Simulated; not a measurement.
Species: No. Configuration: [Rn] 5f14 7s2. Calculated with a radial shooting solver on a logarithmic mesh with Libxc functionals: scalar-relativistic Kohn-Sham, BP86, spin-polarised, spherical densities, finite nucleus; Fermi nuclear charge, rms radius 5.9 fm (estimated from 0.836 A^(1/3) + 0.57 fm).

Local quantities along the radius. ELF = 1/(1 + alpha^2) is the electron localisation function; alpha = (tau - tau_W)/tau_unif compares the Pauli kinetic energy density with that of the uniform gas (summed over spins). tau is taken from the large components.

| r (bohr) | ELF | alpha |
|---|---|---|
| 0.0006781 | 1.000 | 0.01560 |
| 0.0009338 | 1.000 | 0.01859 |
| 0.001296 | 0.999 | 0.02320 |
| 0.001785 | 0.999 | 0.03034 |
| 0.002458 | 0.998 | 0.04246 |
| 0.003386 | 0.996 | 0.06488 |
| 0.004662 | 0.988 | 0.1109 |
| 0.006472 | 0.954 | 0.2206 |
| 0.008913 | 0.808 | 0.4869 |
| 0.01227 | 0.481 | 1.038 |
| 0.0169 | 0.337 | 1.403 |
| 0.02328 | 0.529 | 0.9437 |
| 0.03206 | 0.739 | 0.5945 |
| 0.0445 | 0.648 | 0.7369 |
| 0.06129 | 0.358 | 1.338 |
| 0.0844 | 0.539 | 0.9257 |
| 0.1162 | 0.688 | 0.6738 |
| 0.1601 | 0.352 | 1.356 |
| 0.2222 | 0.572 | 0.8655 |
| 0.306 | 0.674 | 0.6952 |
| 0.4214 | 0.294 | 1.548 |
| 0.5803 | 0.599 | 0.8188 |
| 0.7991 | 0.555 | 0.8962 |
| 1.109 | 0.464 | 1.075 |
| 1.528 | 0.495 | 1.009 |
| 2.104 | 0.282 | 1.595 |
| 2.897 | 0.148 | 2.397 |
| 3.99 | 0.530 | 0.9418 |
| 5.539 | 0.922 | 0.2898 |
| 7.628 | 0.957 | 0.2128 |
| 10.5 | 0.867 | 0.3917 |

On this mesh the ELF has minima near r = 0.017, 0.061, 0.16, 0.42, 1.1, 2.9 bohr, which separate the shells, and maxima near 0.032 (0.74), 0.12 (0.69), 0.26 (0.70), 0.68 (0.63), 1.3 (0.50), 7.6 (0.96).

Self-consistent cycle (total energy in hartree, residual of the potential): 1: -36540.27156, 2e+01; 2: -36546.72492, 8e+00; 3: -36545.65599, 2e+00; 4: -36544.89299, 3e-01; 5: -36544.90704, 2e-01; 6: -36544.92030, 3e-02; 7: -36544.92208, 1e-02; 8: -36544.92206, 6e-03; 9: -36544.92207, 2e-03; 10: -36544.92207, 5e-04; 11: -36544.92207, 1e-05; 12: -36544.92207, 6e-06; 13: -36544.92207, 3e-07; 14: -36544.92207, 1e-07; 15: -36544.92207, 2e-08.

Timing: the run behind this took 0.38 s on one thread (processor not recorded).
